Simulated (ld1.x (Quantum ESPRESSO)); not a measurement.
**PW91 ultrasoft dataset for mendelevium (Md), fully relativistic all-electron reference.**

```json
{
  "Element": "Md",
  "Generator": "ld1.x (Quantum ESPRESSO) 7.5",
  "Type": "ultrasoft",
  "Functional": "PW91",
  "Relativity": "fully relativistic",
  "Frozen core": "[Xe] 4f14 5d10",
  "Valence charge": "23",
  "Reference configuration": "5f13 6s2 6p6 6d0 7s2 7p0",
  "Partial waves": "6s (bound): rcut 2.10, rcutus 2.45 bohr; 7s (bound): rcut 2.10, rcutus 2.45 bohr; 6p (bound): rcut 2.90, rcutus 3.10 bohr; 7p (bound, empty): rcut 2.90, rcutus 3.10 bohr; 6d (bound, empty): rcut 3.50, rcutus 4.20 bohr; 6d channel at 1 Ry: rcut 3.50, rcutus 4.20 bohr; 5f (bound): rcut 1.15, rcutus 1.25 bohr; 5f channel at 0.2 Ry: rcut 1.15, rcutus 1.25 bohr",
  "Local potential": "all-electron potential smoothed inside 1.65 bohr (lloc = -2)",
  "Core correction": "none",
  "Augmentation charge": "PSQ, radius 1.15 bohr"
}
```

Open shells are filled in proportion to 2j + 1 (rel_dist='average').

(1) Is the overlap operator S = 1 + Σ q|β⟩⟨β| positive definite (Bessel basis up to 400 Ry)?

Results:

(1) No: its lowest eigenvalue is -0.305, in the p3/2 channel, so the generalised eigenproblem breaks down once the basis is large enough.

Its largest configuration-test error is +7.2 meV (5f13 6s2 6p6 6d0 7s0 7p0). Test run stopped at test 3 of 7 (negative rho).

A Bessel basis up to 400 Ry misses an occupied level by 0.02 Ry, so cutoffs and ghosts were not judged. Its overlap operator is not positive definite in a basis up to 400 Ry (lowest eigenvalue p3/2 -0.31), so the file is unfit for use: the generalised eigenproblem breaks down once the basis is large enough, and its test numbers describe a broken file.

The calculation behind this took 4.3 s of wall time on one thread (processor not recorded).
